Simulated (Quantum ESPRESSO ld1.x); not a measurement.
The numbers below are computed, except where a source is named.
All-electron atom: U24+ in [Xe] 4f14. Code: ld1.x of Quantum ESPRESSO 7.5. Model: scalar-relativistic Kohn-Sham, LDA (Slater exchange, Perdew-Zunger correlation), spin-polarised, spherical densities, point nucleus.

X-ray form factor f0, the Fourier transform of the density (f0(0) = 68):

sin(theta)/lambda (1/angstrom)  f0 (electrons)
0.05                                    67.835
0.1                                     67.344
0.15                                    66.541
0.2                                     65.449
0.25                                    64.096
0.3                                     62.517
0.4                                     58.838
0.5                                     54.728
0.6                                     50.481
0.8                                     42.426
1                                       35.632
1.25                                    29.001
1.5                                     24.005
2                                       17.568

The run behind this took 0.85 s (wall time) on one thread (processor not recorded).
